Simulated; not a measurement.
Ac20+, 69 electrons, occupied as [Xe] 4f14 5d1 (the NIST ground configuration).

All-electron calculation, scalar-relativistic Kohn-Sham, r2SCAN, spin-polarised, spherical densities, finite nucleus; open shells are filled with parallel spins first (spin-orbit coupling, left out, can overturn this in heavy ions); meta-GGA in the generalised Kohn-Sham scheme; Fermi nuclear charge, rms radius 5.6697 fm. Program: a radial shooting solver on a logarithmic mesh with Libxc functionals.

Energy parts (hartree):
total: -25553.7046
kinetic: 29655.6249
electron-nucleus: -63229.0973
Hartree: 8448.3824
exchange-correlation: -428.6147

Orbitals (lengths in bohr, moments of r in powers of bohr; <r^-3> diverges for s and p1/2):
| orbital | occ. | eigenvalue (hartree) | <1/r> | <r^2> | <r^-3> |
|---|---|---|---|---|---|
| 1s up | 1 | -3952.671 | 115.7 | 0.0002873 | - |
| 1s down | 1 | -3952.672 | 115.7 | 0.0002873 | - |
| 2s up | 1 | -744.2470 | 27.27 | 0.004309 | - |
| 2s down | 1 | -744.2330 | 27.27 | 0.004309 | - |
| 2p up | 3 | -627.8128 | 23.16 | 0.003790 | 41330 |
| 2p down | 3 | -627.8013 | 23.16 | 0.003790 | 41340 |
| 3s up | 1 | -197.9968 | 10.09 | 0.02754 | - |
| 3s down | 1 | -197.9941 | 10.09 | 0.02754 | - |
| 3p up | 3 | -165.2501 | 8.924 | 0.02919 | 9933 |
| 3p down | 3 | -165.2464 | 8.924 | 0.02919 | 9933 |
| 3d up | 5 | -135.2914 | 8.302 | 0.02428 | 1133 |
| 3d down | 5 | -135.2825 | 8.302 | 0.02428 | 1133 |
| 4s up | 1 | -61.12171 | 4.394 | 0.1278 | - |
| 4s down | 1 | -61.11132 | 4.393 | 0.1278 | - |
| 4p up | 3 | -50.32751 | 3.906 | 0.1474 | 2580 |
| 4p down | 3 | -50.31872 | 3.906 | 0.1474 | 2579 |
| 4d up | 5 | -38.90158 | 3.533 | 0.1610 | 268.1 |
| 4d down | 5 | -38.88996 | 3.533 | 0.1609 | 268.0 |
| 4f up | 7 | -26.64029 | 3.195 | 0.1616 | 59.34 |
| 4f down | 7 | -26.62598 | 3.197 | 0.1613 | 59.38 |
| 5s up | 1 | -24.35886 | 2.040 | 0.5204 | - |
| 5s down | 1 | -24.29618 | 2.045 | 0.5191 | - |
| 5p up | 3 | -20.78653 | 1.822 | 0.6230 | 683.7 |
| 5p down | 3 | -20.70997 | 1.826 | 0.6212 | 687.8 |
| 5d up | 1 | -16.69715 | 1.612 | 0.7638 | 67.23 |
| 5d down | 0 | -16.60406 | 1.617 | 0.7603 | 67.79 |

The highest occupied level is 5d up at -454.35 eV. The spin density at the nucleus is -26.55 e/bohr^3 (1s -0.21, 2s -7.18, 3s 1.72, 4s 10.94, 5s -31.82). For comparison, the ionisation energy in NIST's Atomic Spectra Database is 470 eV (theoretical). In exact Kohn-Sham theory the highest level is minus the ionisation energy, but local and semilocal functionals leave it too shallow, through self-interaction and a potential that decays too fast; potentials with the right tail come closer.

The calculation behind this took 0.23 s of wall time on one thread (processor not recorded).
